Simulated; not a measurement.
Results of a calculation; reference values are marked as such.
Exchange energies: the exact (Fock) value of the Kohn-Sham orbitals and density-functional approximations, as 100 (|E| - |E exact|)/|E exact|, negative where the magnitude is too small. Species: Rg [Rn] 5f14 6d10 7s1; B+ [He] 2s2; Sc14+ [He] 2s2 2p3. Level of theory: non-relativistic Kohn-Sham, PBE, spin-polarised, spherical densities, point nucleus (a radial shooting solver on a logarithmic mesh with Libxc functionals). Every spin shell is full or empty, so the densities are truly spherical. Functionals are evaluated on that one density, not self-consistently.

functional,Rg,B+,Sc14+
exact (hartree),-586.915,-3.48367,-24.6336
LDA,-3.29,-12.96,-9.70
PBE,-0.35,-0.96,-0.99
revPBE,-0.29,+0.29,-0.27
RPBE,-0.26,+0.64,-0.08
PW91,+0.01,-0.63,-0.60
OPTX,+2.24,+0.02,-0.04
WC,-0.56,-3.04,-2.30
AM05,-3.15,-10.19,-8.07
APBE,+0.15,+0.62,+0.25
MS2,-0.71,+0.59,+0.01
MVS,+0.01,-0.46,-0.45

Run times: 3 timed runs behind this took 0.13 to 0.54 s of wall time each, on one thread (processor not recorded).
